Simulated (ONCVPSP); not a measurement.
**Pseudopotentials across the periodic table**

Generated with ld1.x 7.5 (TM, RRKJ, ultrasoft, PAW), atompaw 4.2 or ONCVPSP 4.0.1. The cutoff is in Ry: for ld1.x and atompaw files where the sum of valence levels is converged to 10 mRy in a Bessel basis, for ONCV files where the hardest occupied wave has 1 mHa per electron of residual kinetic energy. The error is the largest all-electron minus pseudo excitation energy over each file’s own four to seven test configurations (ionisations up to +4, promotions, holes and added fractions of an electron), all of which were solved. The labels leave out finer settings (local radius, basis sizes, second energies), which also bear on the numbers. Spin-polarised tests are not counted. The rows are a selection from randomly drawn settings: files with unsolved tests, undetermined cutoffs or missed reference levels are left out.

A true bound ghost makes a file unfit for plane-wave use even where its test errors are small: the radial tests pick states by their node count and pass the ghost by.

| element | potential | cutoff (Ry) | largest error (meV) | bound ghosts |
| --- | --- | --- | --- | --- |
| Li | ONCV, PBE, scalar-relativistic, rc 1.00/0.85/0.85 (spd), local smoothed, core correction no, reference 1s2 2s1, qcut 9.2/9.9/11.6, projectors 2/2/2 | 78 | +803 | none |
| Si | ONCV, Wu-Cohen, scalar-relativistic, rc 1.95/1.75 (sp), local smoothed, core correction yes, reference 3s1 3p3, qcut 4.1/3.9, projectors 2/1 | 15 | +11 | none |
| Cu | ONCV, PW91, non-relativistic, rc 1.20/1.00/1.00 (spd), local smoothed, core correction yes, reference 3s2 3p6 3d10, qcut 12.8/12.4/12, projectors 2/2/2 | 194 | +28 | none |
| Sm | ONCV, LDA (Perdew-Zunger), scalar-relativistic, rc 1.65/2.45/2.70/2.90 (spdf), local smoothed, core correction yes, reference 5s2 5p6 5d1, qcut 5.1/5.6/6.4/3.5, projectors 2/1/2/2 | 45 | -48 | none |
| W | ONCV, Wu-Cohen, scalar-relativistic, rc 1.55/1.85/2.25 (spd), local smoothed, core correction yes, reference 5s2 5p6 5d4 6s1, qcut 6.6/9.5/8.1, projectors 3/1/3 | 45 | -74 | none |
| W | ONCV, PBEsol, scalar-relativistic, rc 1.80/1.45/1.75 (spd), local smoothed, core correction yes, reference 5s2 5p6 5d5 6s1, qcut 6/8.8/5.8, projectors 2/3/3 | 55 | -4.2 | none |
| At | ONCV, LDA (Perdew-Zunger), fully relativistic, rc 1.60/2.20/1.30 (spd), local smoothed, core correction yes, reference 5d10 6s2 6p4, qcut 3.1/3.3/12.2, projectors 2/3/2 | 61 | +1.1 | s |
| Ra | ONCV, PBEsol, scalar-relativistic, rc 2.80/2.90/2.95 (spd), local smoothed, core correction yes, reference 6s2 6p6 7s2, qcut 4.4/4.7/2.8, projectors 2/2/3 | 13 | -43 | none |

Problem. Fill in the row for Ru: ONCV, Wu-Cohen, fully relativistic, rc 1.50/1.50/2.20/2.10 (spdf), local smoothed, core correction yes, reference 4s2 4p6 4d7.5 5s0.5, qcut 6.9/7.9/7.3/6.2, projectors 2/2/1/1.

Solution. cutoff 55 Ry, largest error -2.5 meV, bound ghosts: none.

Cost: 9 timed runs behind this took 2 to 6.3 s of wall time each (median 5.1 s), on one thread (processor not recorded).
